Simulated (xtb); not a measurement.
xtb input (GFN2-xTB):

```bash
xtb mol.xyz --gfn 2 --ohess tight --chrg 0 --uhf 1
```
mol.xyz:
```
15

C     -2.39781258    -0.13010597    -0.02071680
C     -0.97620475    -0.45976700    -0.52603850
C      0.09526696     0.17265570     0.38810162
C      1.44954562    -0.11986885    -0.11178499
C      2.59177363     0.49252164     0.73649441
O      2.35815687     1.15988896     1.68617828
H     -2.50116750    -0.52327020     1.06804556
H     -3.14349796    -0.62147399    -0.61252842
H     -2.55124473     0.97061274     0.01756893
H     -0.86367032    -1.51638815    -0.54183525
H     -0.88352315    -0.13077804    -1.53000692
H     -0.03315149     1.31731550     0.38415430
H      1.66159601    -1.23359849    -0.15583832
H      1.60652310     0.23303938    -1.16448887
H      3.58323591     0.26800987     0.33306980
```

End of the output:

```
optimized geometry written to: xtbopt.xyz

           -------------------------------------------------
          | TOTAL ENERGY              -19.257644218668 Eh   |
          | TOTAL ENTHALPY            -19.124513727790 Eh   |
          | TOTAL FREE ENERGY         -19.165496042952 Eh   |
          | GRADIENT NORM               0.000247753955 Eh/α |
          | HOMO-LUMO GAP               1.049173443627 eV   |
           -------------------------------------------------

------------------------------------------------------------------------
------------------------------------------------------------------------
 total:
 SCF:
 ANC optimizer:
 analytical hessian:
```
